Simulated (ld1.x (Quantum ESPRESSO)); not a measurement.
## magnesium: ultrasoft pseudisation with PBE, scalar-relativistic reference atom.

ld1.x (Quantum ESPRESSO) 7.5 was run on this input:

```
&input
   title='Mg', zed=12., rel=1, dft='PBE', iswitch=3,
   config='[Ne] 3s2 3p0 3d-2',
   nld=3, rlderiv=1.80, eminld=-8.0, emaxld=5.0, deld=0.04
 /
 &inputp
   pseudotype=3, tm=.true., lloc=-1, rcloc=1.25,
   nlcc=.true., new_core_ps=.true., rcore=1.00,
   which_augfun='PSQ', rmatch_augfun=0.80,
   file_pseudopw='Mg.UPF', file_wfcaegen='ae.wfc', file_wfcncgen='nc.wfc', file_beta='beta', file_chi='chi', file_wfcusgen='us.wfc'
 /
6
2S  1  0   2.00   0.00  1.35  1.45  0.0
3S  2  0   2.00   0.00  1.35  1.45  0.0
2P  2  1   6.00   0.00  1.25  1.65  0.0
3P  3  1   0.00   0.00  1.25  1.65  0.0
3D  3  2  -2.00   0.35  1.00  1.30  0.0
3D  3  2  -2.00   3.00  1.00  1.30  0.0
 &test
   configts(1)='2s2 2p6 3s2 3p0'
 /
```

Command:

```bash
ld1.x < Mg.in > Mg.out
```

Resulting log (shortened: banner, matrices, multipoles, cross overlaps and the repeated all-electron block are left out):

```
Program LD1 v.7.5
     --------------------------- All-electron run ----------------------------

     Mg
     scalar relativistic calculation

     atomic number is 12.00
     dft =PBE   lsd =0 sic =0 latt =0  beta=0.20 tr2=1.0E-14
     Exchange-correlation= PBE
                           (   1   4   3   4   0   0   0)
     mesh =1129 r(mesh) = 100.99726 a.u. xmin = -7.00 dx = 0.01250
     1 Ry =  13.60569312 eV, c = 137.03599908

     n l     nl                  e(Ry)          e(Ha)          e(eV)
     1 0     1S 1( 2.00)       -92.5826       -46.2913     -1259.6501
     2 0     2S 1( 2.00)        -5.8685        -2.9343       -79.8453
     2 1     2P 1( 6.00)        -3.4260        -1.7130       -46.6137
     3 0     3S 1( 2.00)        -0.3458        -0.1729        -4.7054
     3 1     3P 1( 0.00)        -0.0978        -0.0489        -1.3300

     final scf error:  8.8E-15 reached in  33 iterations

     Etot =    -400.560618 Ry,    -200.280309 Ha,   -5449.904849 eV

     Ekin =     401.022627 Ry,     200.511314 Ha,    5456.190804 eV
     Encl =    -960.774890 Ry,    -480.387445 Ha,  -13072.008314 eV
     Eh   =     191.866635 Ry,      95.933317 Ha,    2610.478556 eV
     Exc  =     -32.674991 Ry,     -16.337495 Ha,    -444.565895 eV

     normalization and overlap integrals

     s(1S/1S) =  1.000000  <r> =   0.1306  <r2> =    0.0230  r(max) =   0.0854
     s(2S/2S) =  1.000000  <r> =   0.6972  <r2> =    0.5856  r(max) =   0.5434
     s(2P/2P) =  1.000000  <r> =   0.6894  <r2> =    0.6113  r(max) =   0.4796
     s(3S/3S) =  1.000000  <r> =   3.1504  <r2> =   11.6544  r(max) =   2.5602
     s(3P/3P) =  1.000000  <r> =   4.5936  <r2> =   25.5117  r(max) =   3.4559

     ------------------------ End of All-electron run ------------------------

     --------------------- Generating US pseudopotential ---------------------

      Generating local potential from pseudized AE potential:
      Matching radius rcloc =   1.2500

      Local pseudo, rcloc= 1.240 Estimated cut-off energy=    15.69 Ry

      Computing core charge for nlcc:

       r > 1.00 : true rho core
      Core charge pseudized with two Bessel functions
      Integrated core pseudo-charge :   0.00
      Wfc-us  2S rcutus= 1.441  Estimated cut-off energy=    26.32 Ry
      Wfc-us  3S rcutus= 1.441  Estimated cut-off energy=    55.57 Ry
      Wfc-us  2P rcutus= 1.632  Estimated cut-off energy=    31.97 Ry
      Wfc-us  3P rcutus= 1.632  Estimated cut-off energy=    62.10 Ry
      Wfc-us  3D rcutus= 1.304  Estimated cut-off energy=    60.68 Ry
      Wfc-us  3D rcutus= 1.304  Estimated cut-off energy=    63.80 Ry

     Q pseudized with Bessel functions
     Expected ecutrho=     778.6322 due to l1=  2   l2=  2

     ------------------- End of pseudopotential generation -------------------

     Computing logarithmic derivative in   1.79295
     Computing logarithmic derivative in   1.79295
     Computing the partial wave expansion
     R is outside the sphere for l=    0 j= 0.00
     R is outside the sphere for l=    0 j= 0.00
     R is outside the sphere for l=    1 j= 0.00
     R is outside the sphere for l=    1 j= 0.00
     R is outside the sphere for l=    2 j= 0.00
     R is outside the sphere for l=    2 j= 0.00

     ---------------------- Testing the pseudopotential ----------------------

     Mg
     scalar relativistic calculation

     atomic number is 12.00   valence charge is 10.00
     dft =PBE   lsd =0 sic =0 latt =0  beta=0.20 tr2=1.0E-14
     mesh =1129 r(mesh) = 100.99726 xmin = -7.00 dx = 0.01250

     n l     nl             e AE (Ry)        e PS (Ry)    De AE-PS (Ry)
     1 0     2S   1( 2.00)       -5.86852       -5.86847       -0.00006
     2 1     2P   1( 6.00)       -3.42605       -3.42599       -0.00006
     2 0     3S   1( 2.00)       -0.34584       -0.34584       -0.00001
     3 1     3P   1( 0.00)       -0.09776       -0.09775       -0.00000

     eps = 1.0E-14  iter =  5

     Etot =    -400.560618 Ry,    -200.280309 Ha,   -5449.904849 eV
     Etotps =  -126.779063 Ry,     -63.389532 Ha,   -1724.917032 eV

     Ekin =      18.307942 Ry,       9.153971 Ha,     249.092247 eV
     Encl =    -242.025929 Ry,    -121.012965 Ha,   -3292.930522 eV
     Ehrt =      98.860119 Ry,      49.430059 Ha,    1345.060437 eV
     Ecxc =     -16.945116 Ry,      -8.472558 Ha,    -230.550054 eV
     (Ecc =      -0.000015 Ry,      -0.000007 Ha,      -0.000202 eV)
     Epseu=      15.023921 Ry,       7.511961 Ha,     204.410861 eV

     ---------------------- End of pseudopotential test ----------------------
```

Generation and configuration tests took about 1.2 s on one core of a shared server CPU.
